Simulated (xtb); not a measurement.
C2H10BN, charge -1, doublet, at the geometry of the source list (a state made from the parent by changing its charge; the spin is typed, not shown lowest). Base run: GFN2-xTB (xtb 6.7.1).

xtb was given this input:
```
$ xtb mol.xyz --gfn 2 --chrg -1 --uhf 1 --json

# file mol.xyz
14

B      1.25460000     0.28220000     0.81690000
H      1.84900000    -0.72330000     1.06550000
H      1.76290000     0.91750000    -0.05490000
H      1.03460000     0.93010000     1.79660000
C     -0.10710000    -1.14110000    -0.83750000
N     -0.21740000    -0.18940000     0.25800000
C     -1.03850000     0.95350000    -0.11320000
H     -1.08970000    -1.47870000    -1.18160000
H      0.41760000    -0.66330000    -1.66360000
H      0.47850000    -1.99910000    -0.51580000
H     -0.63880000    -0.65320000     1.05850000
H     -2.04080000     0.64840000    -0.42920000
H     -0.55050000     1.48220000    -0.93080000
H     -1.11440000     1.63410000     0.73130000
```

Variants of this job, named by their change:

```
change          ΔE vs base (kJ/mol)  G_solv (kcal/mol)  SCF cycles
--------------  -------------------  -----------------  ----------
base                           0.00                  -          11
acc = 0.1                      0.00                  -          14
alpb = dmf                   -257.9             -64.13          12
etemp = 5000                 -12.10                  -          11
alpb = acetone               -249.2             -61.56          11
etemp = 1000                   0.00                  -          11
etemp = 3000                  -1.47                  -          11
acc = 0.0001                   0.00                  -          17
```

ALPB and GBSA are two models with their own fitted parameters for each solvent, which aren't always the measured dielectric constant.
